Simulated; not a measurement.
Reactions of `N=C=CNB[SiH3]`.

Isolated molecules relaxed with PBE0-D4/def2-TZVP; ΔE leaves out vibrations. CCSD(T)/CBS adds triple-zeta CCSD(T) − MP2 to the extrapolated MP2 energy (def2 sets, frozen cores). This one scheme is used for every species, atoms too. Functionals use def2-TZVPP. No spin–orbit coupling; open shells (•) take unrestricted orbitals. Spin–orbit coupling would lower the free atoms: a little for B, C, Si. Each species was taken in one conformer, which may not be the lowest.

| reaction | B2PLYP (kJ/mol) | HF/CBS(def2) (kJ/mol) | PBE0-D4 (kJ/mol) | CCSD(T)/CBS(def2) (kJ/mol) |
| --- | --- | --- | --- | --- |
| `N=C=CNB[SiH3]` → `CB(N)[SiH2]C#N` | -239 | -256 | -218 | -249 |
| `N=C=CNB[SiH3]` + H₂O → `OB[SiH3]` + `N=C=CN` | 19 | 4 | 25 | 26 |
| `N=C=CNB[SiH3]` → `CB[Si]1(N)C=N1` | -19 | -17 | -24 | -36 |
| `N=C=CNB[SiH3]` + `C=N` → `C=NB[SiH3]` + `N=C=CN` | 24 | 36 | 19 | 31 |
| `N=C=CNB[SiH3]` + H–F → `FB[SiH3]` + `N=C=CN` | 20 | -4 | 30 | 30 |
| `N=C=CNB[SiH3]` + `[SiH3]S` → `[SiH3]BS[SiH3]` + `N=C=CN` | 64 | 64 | 58 | 59 |
| `N=C=CNB[SiH3]` + CH₃SH → `CSB[SiH3]` + `N=C=CN` | 46 | 51 | 40 | 43 |
| `N=C=CNB[SiH3]` → `C=N[SiH2]N1BC1` | -86 | -109 | -76 | -96 |
| `N=C=CNB[SiH3]` → B• + 2 C• + 7 H• + 2 N• + Si• | 4851 | 3443 | 4922 | 4859 |
| `N=C=CNB[SiH3]` + CH₃NH₂ → `CNB[SiH3]` + `N=C=CN` | -2 | -2 | -2 | -2 |

Largest T1 diagnostic: 0.018, for `CB[Si]1(N)C=N1`.

Wall-clock times of runs on species here (2 to 13 atoms): PBE0-D4/def2-TZVPP single point (17 runs), 0.15 to 4.9 s each; CCSD(T)/def2-TZVPP single point (17 runs), 0.25 s to 18 min each. They ran on 2 to 4 threads of various Arm Neoverse and Intel Xeon processors (where recorded). Some hosts were shared, so the times are rough. The program was a development build.
